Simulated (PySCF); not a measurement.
## SiEt2(OiPr)2: computed shieldings and shifts

SiEt2(OiPr)2, C10H24O2Si, point group C1.

Geometry (Å), atoms numbered from 1 in this order:
```xyz
37

Si    0.7105   -0.0520    0.2658
C     1.0622   -0.1932    2.1012
C     1.1277   -1.6177    2.6477
H     0.2634    0.3670    2.6197
H     1.9970    0.3553    2.3136
H     1.2561   -1.6312    3.7416
H     0.2069   -2.1710    2.4087
H     1.9680   -2.1832    2.2161
C     2.1333   -0.5574   -0.8416
C     2.4088   -2.0566   -0.9215
H     3.0294   -0.0138   -0.4937
H     1.9165   -0.1494   -1.8435
H     3.2098   -2.2875   -1.6412
H     2.7187   -2.4690    0.0511
H     1.5115   -2.6144   -1.2311
O     0.3815    1.5263   -0.1732
C    -0.5926    2.3486    0.4417
C    -1.4147    3.0156   -0.6461
C     0.0931    3.3568    1.3473
H    -1.2737    1.7264    1.0578
H    -0.7608    3.6233   -1.2905
H    -2.1883    3.6692   -0.2153
H    -1.9092    2.2620   -1.2765
H     0.6722    2.8475    2.1316
H     0.7874    3.9765    0.7589
H    -0.6403    4.0178    1.8339
O    -0.6392   -1.0086    0.0426
C    -1.6400   -0.9717   -0.9514
C    -2.4424   -2.2535   -0.8381
C    -1.0695   -0.7682   -2.3460
H    -2.3146   -0.1201   -0.7308
H    -1.8020   -3.1214   -1.0612
H    -3.2913   -2.2546   -1.5384
H    -2.8291   -2.3702    0.1844
H    -0.5269    0.1867   -2.4132
H    -0.3776   -1.5852   -2.6052
H    -1.8760   -0.7529   -3.0948
```

GIAO calculations in PySCF 2.14 on the PBE0-D3(BJ)/def2-SVP structure: isolated species, non-relativistic, equivalent atoms averaged; basis pcSseg-1.

(1) Give the isotropic shieldings (ppm) with KT2, PBE0.

(2) And the chemical shifts, against references computed in the same way?

(3) Which part of the shielding of Si1 depends on the functional?

Results:

(1) 
```csv
atoms,environment,KT2,PBE0
Si1,"silicon bonded to 2 C, 2 O",364.7,355.2
O16/O27,"oxygen bonded to C, Si",226.4,245.1
C17/C28,"carbon bonded to 2 C, O, H",114.2,118.1
C18/C19/C29/C30,"carbon bonded to C, 3 H",155.9,157.6
C2/C9,"carbon bonded to C, Si, 2 H",170.1,173.5
C3/C10,"carbon bonded to C, 3 H",172.2,174.7
H20/H31,"hydrogen on a carbon bonded to 2 C, O",26.87,27.27
H21/H22/H23/H24/H25/H26/H32/H33/H34/H35/H36/H37,hydrogen on a carbon bonded to C,29.95,30.06
H6/H7/H8/H13/H14/H15,hydrogen on a carbon bonded to C,30.06,30.20
H4/H5/H11/H12,"hydrogen on a carbon bonded to C, Si",30.55,30.79
HOMO–LUMO gap (eV),–,6.15,8.41
```

(2) 
```json
{"atoms": "Si1", "nucleus, reference": "²⁹Si, TMS", "KT2": "-3.7", "PBE0": "-3.2"}
{"atoms": "O16/O27", "nucleus, reference": "¹⁷O, H2O", "KT2": "104.3", "PBE0": "89.5"}
{"atoms": "C17/C28", "nucleus, reference": "¹³C, TMS", "KT2": "69.0", "PBE0": "66.3"}
{"atoms": "C18/C19/C29/C30", "nucleus, reference": "¹³C, TMS", "KT2": "27.3", "PBE0": "26.8"}
{"atoms": "C2/C9", "nucleus, reference": "¹³C, TMS", "KT2": "13.1", "PBE0": "10.9"}
{"atoms": "C3/C10", "nucleus, reference": "¹³C, TMS", "KT2": "11.0", "PBE0": "9.7"}
{"atoms": "H20/H31", "nucleus, reference": "¹H, TMS", "KT2": "4.30", "PBE0": "3.99"}
{"atoms": "H21/H22/H23/H24/H25/H26/H32/H33/H34/H35/H36/H37", "nucleus, reference": "¹H, TMS", "KT2": "1.23", "PBE0": "1.21"}
{"atoms": "H6/H7/H8/H13/H14/H15", "nucleus, reference": "¹H, TMS", "KT2": "1.12", "PBE0": "1.07"}
{"atoms": "H4/H5/H11/H12", "nucleus, reference": "¹H, TMS", "KT2": "0.62", "PBE0": "0.48"}
```

(3) Diamagnetic: KT2 893, PBE0 889 ppm; paramagnetic: KT2 -528, PBE0 -533 ppm.

The averaged O atoms aren't alike in the static structure (σ from 218 to 234 ppm); the average presumes fast exchange among these sites. Experimental scales use liquid or dissolved standards, which lie at an offset from isolated H2O (liquid H2O: subtract about 36 ppm).

Wall time of the runs with 37 atoms in the input: KT2/pcSseg-1 NMR shielding, 2 min; PBE0/pcSseg-1 NMR shielding, 2.1 min. They ran on 2 threads of AMD EPYC 7R43. Each time covers all that its run computed. The hosts were shared with other jobs, which can slow a run.
